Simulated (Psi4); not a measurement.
Intermolecular potential of F2 ··· ClF (SMILES FF and FCl). Monomers: optimised at B3LYP-D3(BJ) (def2-TZVP), held rigid. Orientation: lowest of the rigid-body minima from ten starts at GFN2-xTB. R is the distance of the centres of mass, along which the second monomer moves.

Level of theory: SAPT0/jun-cc-pVDZ, frozen core in Psi4 1.11.

Components in kcal/mol:

| R / Å | electrostatics | exchange | induction | dispersion | total |
|---|---|---|---|---|---|
| 3.05 | -1.67 | 4.67 | -0.17 | -0.90 | 1.93 |
| 3.27 | -0.69 | 2.05 | -0.07 | -0.57 | 0.71 |
| 3.42 | -0.37 | 1.16 | -0.04 | -0.43 | 0.32 |
| 3.63 | -0.15 | 0.52 | -0.02 | -0.29 | 0.06 |
| 3.87 | -0.04 | 0.20 | -0.01 | -0.19 | -0.04 |
| 4.01 | -0.01 | 0.12 | -0.01 | -0.15 | -0.06 |
| 4.35 | 0.01 | 0.03 | 0.00 | -0.09 | -0.05 |
| 4.66 | 0.01 | 0.01 | 0.00 | -0.06 | -0.04 |
| 5.16 | 0.01 | 0.00 | 0.00 | -0.03 | -0.02 |
| 5.82 | 0.01 | 0.00 | 0.00 | -0.01 | -0.01 |
| 6.84 | 0.01 | 0.00 | 0.00 | -0.01 | 0.00 |
| 8.15 | 0.00 | 0.00 | 0.00 | 0.00 | 0.00 |
